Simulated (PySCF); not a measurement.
These 6 structures share the formula C3H6O2Si. Method used: PySCF 2.14.0, PBE0-D3(BJ)/def2-SVP geometry optimisation, gas phase. Energies are electronic, without zero-point or thermal terms, for one conformer each. No frequencies were run at this level. Point groups hold within 0.08 Å.

Question: Rank from lowest to highest electronic energy at this level (kcal/mol).
A. `[O:1]=[C:2]1[O:3][CH2:4][CH2:5][SiH2:6]1` with O1–C2–O3–C4 174°, C2–O3–C4–C5 31°, O3–C4–C5–Si6 -36°, C4–C5–Si6–C2 25°
B. `[CH2:1]=[CH:2][SiH2:3][C:4](=[O:5])[OH:6]` with C1–C2–Si3–C4 128°, C2–Si3–C4–O5 17°, Si3–C4–O6–H -178°
C. `[CH:1]1=[CH:2][O:3][SiH2:4][O:5][CH2:6]1` with C1–C2–O3–Si4 8°, C2–O3–Si4–O5 -22°, O3–Si4–O5–C6 33°, Si4–O5–C6–C1 -26°
D. `[CH3:1][C:2]1=[CH:3][O:4][Si@H:5]1[OH:6]` with O4–Si5–O6–H 60°
E. `[O:1]=[CH:2]/[CH:3]=[CH:4]/[O:5][SiH3:6]` with O1–C2–C3–C4 0°, C3–C4–O5–Si6 170°
F. `[O:1]=[C:2]1[CH2:3][O:4][CH2:5][SiH2:6]1` with O1–C2–C3–O4 167°, C2–C3–O4–C5 47°, C3–O4–C5–Si6 -52°, O4–C5–Si6–C2 33°

Answer: C (0.0), D (2.3), A (24.4), E (32.5), B (34.6), F (50.2).

As drawn, the lowest has an Si–O bond and a C=C bond outside aromatic rings, which the highest lacks; the highest has a C=O bond and an Si–C bond, which the lowest lacks. Neighbours under 2.5 kcal/mol apart (C1=CO[SiH2]OC1 and CC1=CO[Si@H]1O; O=C/C=C/O[SiH3] and C=C[SiH2]C(=O)O) can change places with a better method, another conformer or zero-point energy.

| SMILES | E (Eh) | E rel (kcal/mol) | dipole (D) | point group | A, B, C (MHz) |
| --- | --- | --- | --- | --- | --- |
| C1=CO[SiH2]OC1 | -557.20227 | 0.0 | 1.05 | – | 4493, 3614, 2103 |
| CC1=CO[Si@H]1O | -557.19862 | 2.3 | 2.14 | C1 | 4808, 2451, 1810 |
| O=C1OCC[SiH2]1 | -557.16341 | 24.4 | 4.50 | C1 | 4306, 3068, 1907 |
| O=C/C=C/O[SiH3] | -557.15047 | 32.5 | 3.32 | – | 11362, 1093, 1010 |
| C=C[SiH2]C(=O)O | -557.14718 | 34.6 | 0.93 | C1 | 6326, 1564, 1347 |
| O=C1COC[SiH2]1 | -557.12233 | 50.2 | 2.17 | C1 | 4209, 3013, 1883 |

Timing: 6 timed runs behind this (PBE0-D3(BJ)/def2-SVP geometry optimisation; inputs of 12 atoms) took 37 to 71 s of wall time each (median 59 s), on one thread of Arm Neoverse V1 or Arm Neoverse V2 (where recorded). Some hosts were shared with other jobs, which can slow a run.
